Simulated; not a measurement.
Reactions of C8H16, SMILES `C=C(C)CC(C)(C)C`.

Isolated molecules relaxed with PBE0-D4/def2-TZVP; ΔE leaves out vibrations. CCSD(T)/CBS is the MP2 limit (def2-TZVPP, def2-QZVPP) plus CCSD(T) − MP2 in def2-TZVPP, frozen cores. This one scheme is used for every species. Functionals use def2-TZVPP. For Se outer-core shells are correlated without core-valence functions, which leaves a few kJ/mol of doubt a bond. Scalar relativity is left out up to krypton. One conformer a species, not always the lowest.

| reaction | ωB97X-V (eV) | ωB97M-V (eV) | CCSD(T)/CBS(def2) (eV) |
| --- | --- | --- | --- |
| `C=C(C)CC(C)(C)C` + H₂O → `C=C(C)CO` + `CC(C)C` | 0.41 | 0.46 | 0.56 |
| `C=C(C)CC(C)(C)C` + `O[Si]Cl` → `CC(C)(C)O[Si]Cl` + `C=C(C)C` | 0.14 | 0.18 | 0.22 |
| `C=C(C)CC(C)(C)C` + `F[SiH3]` → `C=C(C)[SiH2]F` + `CC(C)(C)C` | -0.40 | -0.41 | -0.39 |
| `C=C(C)CC(C)(C)C` + H₂S → `CC(C)(C)CS` + `C=CC` | 0.15 | 0.16 | 0.17 |
| `C=C(C)CC(C)(C)C` + H₂Se → `C=C(C)[SeH]` + `CC(C)(C)C` | 0.02 | 0.03 | 0.01 |
| `C=C(C)CC(C)(C)C` → `CC1(C)CCCCC1` | -0.95 | -0.85 | -0.82 |
| `C=C(C)CC(C)(C)C` + `CC(C)CO` → `CC(C)COC(C)(C)C` + `C=C(C)C` | 0.06 | 0.09 | 0.15 |

Largest T1 diagnostic: 0.014, for `O[Si]Cl`.

Wall times of runs on species here: CCSD(T)/def2-TZVPP single point (18 runs), 0.3 s to 6.7 min each. They ran on 2 to 5 threads of various AMD EPYC, Arm Neoverse and Intel Xeon processors (where recorded), plus one NVIDIA H100 GPU for 6 of the runs. Some shared hosts and GPUs; development build.
